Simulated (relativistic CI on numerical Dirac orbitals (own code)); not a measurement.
# Level scheme of Th V

These numbers are calculated, not measured: Dirac-Coulomb-Breit CI, separate exchange-only KLI orbitals for each configuration, model QED, valence Slater integrals scaled by 0.85, P86 correlation energy added to each configuration (own radial code, finite nucleus).

Configurations in the expansion (outside the closed core [Xe] 4f14 5d10): 6s2.6p6, 6s2.6p5.6d, 6s2.6p5.5f, 6s2.6p5.6f, 6s2.6p5.7s, 6s.6p6.6d, 6s2.6p5.7p, 6s2.6p5.7d, 6s2.6p5.8s, 6s.6p6.6f, 6s2.6p5.8p, 6p6.5f2, 6p5.5f2.6d, 6p5.5f3, 6p5.5f2.6f, 6p5.5f2.7s, 6p5.5f2.7p. Double excitations out of closed p, d and f shells are left out; levels of such configurations are missing from the list, as are those of other unlisted configurations, and high levels can miss mixing partners.

```csv
No.,Configuration,Term,J,E (cm⁻¹),%,Next component (%),Landé g,jj configuration (%)
1,6s2.6p6,1S,0,0,100,,,closed (100)
2,6s2.6p5.5f,3D,1,137890,100,,0.498,6p3/2^3 5f5/2 (100)
3,6s2.6p5.5f,3D,2,142818,83,16 3F,1.085,6p3/2^3 5f5/2 (68)
4,6s2.6p5.5f,3G,4,146172,60,36 1G,1.040,6p3/2^3 5f5/2 (99)
5,6s2.6p5.5f,3G,5,146984,100,,1.200,6p3/2^3 5f7/2 (100)
6,6s2.6p5.5f,3D,3,149539,48,45 3F,1.182,6p3/2^3 5f7/2 (56)
7,6s2.6p5.5f,1F,3,152435,54,28 3G,0.971,6p3/2^3 5f5/2 (56)
8,6s2.6p5.5f,3F,4,157352,66,30 1G,1.166,6p3/2^3 5f7/2 (99)
9,6s2.6p5.5f,1D,2,161815,55,41 3F,0.868,6p3/2^3 5f7/2 (67)
10,6s2.6p5.6d,3P°,0,162201,100,,,6p3/2^3 6d3/2 (100)
11,6s2.6p5.6d,3P°,1,166047,84,15 3D°,1.347,6p3/2^3 6d3/2 (82)
12,6s2.6p5.6d,3F°,3,172613,61,28 1F°,1.086,6p3/2^3 6d3/2 (98)
13,6s2.6p5.6d,3P°,2,172795,47,45 3D°,1.300,6p3/2^3 6d3/2 (59)
14,6s2.6p5.6d,3F°,4,173805,100,,1.250,6p3/2^3 6d5/2 (100)
15,6s2.6p5.6d,1D°,2,177725,58,22 3F°,1.003,6p3/2^3 6d5/2 (58)
16,6s2.6p5.6d,3D°,3,183744,65,35 1F°,1.216,6p3/2^3 6d5/2 (99)
17,6s2.6p5.6d,3D°,1,199767,40,25 1P°,0.882,6p3/2^3 6d5/2 (48)
18,6s2.6p5.7s,3P°,2,201935,97,1 6s2.6p5.6d 3D°,1.493,6p3/2^3 7s (97)
19,6s2.6p5.7s,1P°,1,207464,45,24 3P°,1.060,6p3/2^3 7s (68)
20,6s2.6p5.5f,3G,3,212209,65,25 1F,0.844,6p1/2 6p3/2^4 5f5/2 (99)
21,6s2.6p5.5f,3D,3,216564,41,38 3F,1.168,6p1/2 6p3/2^4 5f7/2 (98)
22,6s2.6p5.5f,3G,4,219253,35,35 1G,1.093,6p1/2 6p3/2^4 5f7/2 (99)
23,6s2.6p5.5f,1D,2,222549,44,43 3F,0.878,6p1/2 6p3/2^4 5f5/2 (98)
24,6s2.6p5.6d,3F°,2,240568,70,24 1D°,0.780,6p1/2 6p3/2^4 6d3/2 (99)
25,6s2.6p5.7p,3S,1,243667,47,44 3P,1.652,6p3/2^3 7p1/2 (95)
26,6s2.6p5.7p,3D,2,245090,51,35 1D,1.153,6p3/2^3 7p1/2 (99)
27,6s2.6p5.6d,3D°,2,247102,42,39 3P°,1.259,6p1/2 6p3/2^4 6d5/2 (98)
28,6s2.6p5.6d,3F°,3,249232,38,37 1F°,1.115,6p1/2 6p3/2^4 6d5/2 (99)
29,6s2.6p5.7p,3D,3,258781,100,,1.334,6p3/2^3 7p3/2 (100)
30,6s2.6p5.7p,1P,1,259340,59,25 3S,1.207,6p3/2^3 7p3/2 (95)
31,6s2.6p5.6d,1P°,1,261608,60,28 3D°,0.892,6p1/2 6p3/2^4 6d3/2 (86)
32,6s2.6p5.7p,3P,2,262268,69,31 1D,1.344,6p3/2^3 7p3/2 (100)
33,6s2.6p5.7p,1S,0,267498,60,40 3P,,6p3/2^3 7p3/2 (99)
34,6s2.6p5.7s,3P°,0,272758,100,,,6p1/2 6p3/2^4 7s (100)
35,6s2.6p5.7s,3P°,1,274013,64,36 1P°,1.321,6p1/2 6p3/2^4 7s (99)
36,6s2.6p5.7p,3D,1,312693,45,37 6s2.6p5.6f 3D,0.598,6p1/2 6p3/2^4 7p1/2 (62)
37,6s2.6p5.7d,3P°,0,313334,100,,,6p3/2^3 7d3/2 (100)
38,6s2.6p5.7d,3P°,1,314597,77,21 3D°,1.282,6p3/2^3 7d3/2 (87)
39,6s2.6p5.7d,3F°,3,315684,54,41 1F°,1.063,6p3/2^3 7d3/2 (100)
40,6s2.6p5.7d,3D°,2,316527,56,29 3P°,1.224,6p3/2^3 7d3/2 (79)
41,6s2.6p5.7d,3F°,4,317135,100,,1.250,6p3/2^3 7d5/2 (100)
42,6s2.6p5.6f,3D,2,317958,72,19 1D,1.116,6p3/2^3 6f7/2 (65)
43,6s2.6p5.7d,1D°,2,318131,60,19 3P°,1.084,6p3/2^3 7d5/2 (72)
44,6s2.6p5.6f,3G,4,319632,50,50 1G,1.027,6p3/2^3 6f5/2 (99)
45,6s2.6p5.7d,3D°,3,319647,71,26 1F°,1.241,6p3/2^3 7d5/2 (100)
46,6s2.6p5.6f,3G,5,319826,100,,1.200,6p3/2^3 6f7/2 (100)
47,6s2.6p5.6f,3D,1,320222,61,26 6s2.6p5.7p 3D,0.586,6p3/2^3 6f5/2 (61)
48,6s2.6p5.8s,3P°,2,320820,90,4 6s2.6p5.7d 3P°,1.476,6p3/2^3 8s (90)
49,6s2.6p5.6f,3D,3,320877,46,38 3F,1.188,6p3/2^3 6f7/2 (82)
50,6s2.6p5.6f,3F,2,321384,49,47 1D,0.845,6p3/2^3 6f5/2 (69)
51,6s2.6p5.8s,1P°,1,321477,62,32 3P°,1.145,6p3/2^3 8s (94)
52,6s2.6p5.7p,3P,0,321600,60,38 1S,,6p1/2 6p3/2^4 7p1/2 (98)
53,6s2.6p5.6f,1F,3,321943,50,26 3G,0.957,6p3/2^3 6f5/2 (82)
54,6s2.6p5.6f,3F,4,322490,73,17 1G,1.187,6p3/2^3 6f7/2 (99)
55,6s2.6p5.7d,1P°,1,325568,53,28 3D°,0.909,6p3/2^3 7d5/2 (79)
56,6s2.6p5.7p,3P,1,330734,51,23 3S,1.467,6p1/2 6p3/2^4 7p3/2 (95)
57,6s2.6p5.7p,3D,2,332149,46,32 1D,1.165,6p1/2 6p3/2^4 7p3/2 (95)
58,6s2.6p5.8p,3P,1,339280,45,41 3S,1.617,6p3/2^3 8p1/2 (94)
59,6s2.6p5.8p,3D,2,339581,50,36 1D,1.151,6p3/2^3 8p1/2 (99)
60,6s2.6p5.8p,3D,3,345705,100,,1.333,6p3/2^3 8p3/2 (100)
61,6s2.6p5.8p,1P,1,346111,61,26 3S,1.220,6p3/2^3 8p3/2 (96)
62,6s2.6p5.8p,3P,2,347236,69,30 1D,1.347,6p3/2^3 8p3/2 (100)
63,6s2.6p5.8p,1S,0,350197,62,36 3P,,6p3/2^3 8p3/2 (97)
64,6s2.6p5.7d,3F°,2,386952,74,21 1D°,0.769,6p1/2 6p3/2^4 7d3/2 (100)
65,6s2.6p5.7d,3P°,2,389393,45,37 3D°,1.281,6p1/2 6p3/2^4 7d5/2 (100)
66,6s2.6p5.7d,3F°,3,389763,43,34 1F°,1.113,6p1/2 6p3/2^4 7d5/2 (100)
67,6s2.6p5.7d,3D°,1,390714,47,38 1P°,0.835,6p1/2 6p3/2^4 7d3/2 (99)
68,6s2.6p5.6f,3D,3,391023,47,24 1F,1.194,6p1/2 6p3/2^4 6f7/2 (88)
69,6s2.6p5.6f,3F,2,391046,45,30 1D,0.886,6p1/2 6p3/2^4 6f5/2 (94)
70,6s2.6p5.6f,3G,3,391798,72,16 3F,0.834,6p1/2 6p3/2^4 6f5/2 (93)
```

Energies count from the lowest computed level; ° marks odd parity. Filled j subshells are mostly left out of the jj labels.

The mean weight of the leading LS term, summed over parents, in these 70 levels is 64 %, and that of the leading jj configuration (from the same eigenvectors) 90 %, so jj coupling describes them better and the LS labels are nominal.

At this charge configurations can still be misplaced by up to about 7 % of their energy. Levels and lines within the n = 5 or 6 shells can be off by up to 10 % or somewhat more, and those that change n by about 2 %, since core polarisation is missing. Levels that differ in their count of f electrons can be misplaced by several ten thousand cm⁻¹, since the correlation energy of f electrons is missing or only estimated; rates across such gaps can be off by orders of magnitude.

LS names give the leading component of a level, which can be under half, so a name can repeat, a term be missing and a line seem to break the LS rules.

Timing: the run behind this took 4.8 s on one thread of Arm Neoverse N1. The host was shared with other jobs, which can slow a run.
